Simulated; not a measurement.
Am, 95 electrons, occupied as [Rn] 5f7 7s2 (the NIST ground configuration). Method: non-relativistic Kohn-Sham, exchange-only LDA, spin-polarised, spherical densities, point nucleus; open shells are filled with parallel spins first (spin-orbit coupling, left out, can overturn this in heavy ions); relativity is left out, which matters for an element this heavy; computed with a radial shooting solver on a logarithmic mesh with Libxc functionals.

Normalised radial functions P(r) = r R(r), r in bohr:

r	6s up	7s down
0.0007346	0.0233	0.0065
0.001206	0.0366	0.0101
0.001965	0.0553	0.0153
0.003227	0.0797	0.0220
0.005257	0.1041	0.0288
0.008633	0.1131	0.0313
0.01406	0.0754	0.0208
0.02309	-0.0381	-0.0105
0.03762	-0.1691	-0.0468
0.06178	-0.1077	-0.0297
0.1006	0.1987	0.0550
0.1653	0.1077	0.0294
0.2692	-0.3562	-0.0982
0.4421	0.2177	0.0628
0.7202	0.3404	0.0832
1.183	-0.7835	-0.2162
1.927	-0.7510	-0.0306
3.164	-0.1657	0.4161
5.154	-0.0084	0.4661
8.464	0.0000	0.1866
13.79	0.0000	0.0233

6s up: eigenvalue -36.047 eV, 5 radial nodes at r = 0.0202, 0.0745, 0.182, 0.392, 0.842 bohr, <r> = 1.62 bohr, 90 % of the charge inside 2.31 bohr. 7s down: eigenvalue -2.470 eV, 6 radial nodes at r = 0.0202, 0.0744, 0.182, 0.390, 0.823, 1.99 bohr, <r> = 5.01 bohr, 90 % of the charge inside 7.41 bohr.

Cost: the calculation behind this needed 0.37 s on one thread (processor not recorded).
